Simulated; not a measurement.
C2F3O (SMILES O=[C]C(F)(F)F), doublet, geometry from GFN2-xTB.

Input for the program:
Input:
```yaml
crystal:
  periodic: [false, false, false]
  atoms:
    - {symbol: O, position_ang: [2.11266698, -0.03819987, -0.03852455]}
    - {symbol: C, position_ang: [1.08986429, -0.50654037, 0.29602905]}
    - {symbol: C, position_ang: [-0.34111089, -0.01722593, 0.02420795]}
    - {symbol: F, position_ang: [-0.38109944, 1.16630353, -0.60493613]}
    - {symbol: F, position_ang: [-1.01273776, 0.11577451, 1.16522583]}
    - {symbol: F, position_ang: [-0.98325794, -0.89894506, -0.73953699]}
basis:
  gaussian:
    orbitals: 6-31G__.json
hamiltonian:
  xc: hf
magnetization: {spin_polarized: true, initial_magnetization: 1}
```
The basis file holds 6-31G** in the JSON format of the Basis Set Exchange.

What does this run give for the <S^2>, total energy?


The <S^2> is 0.770 and the total energy is -448.8579 Eh.
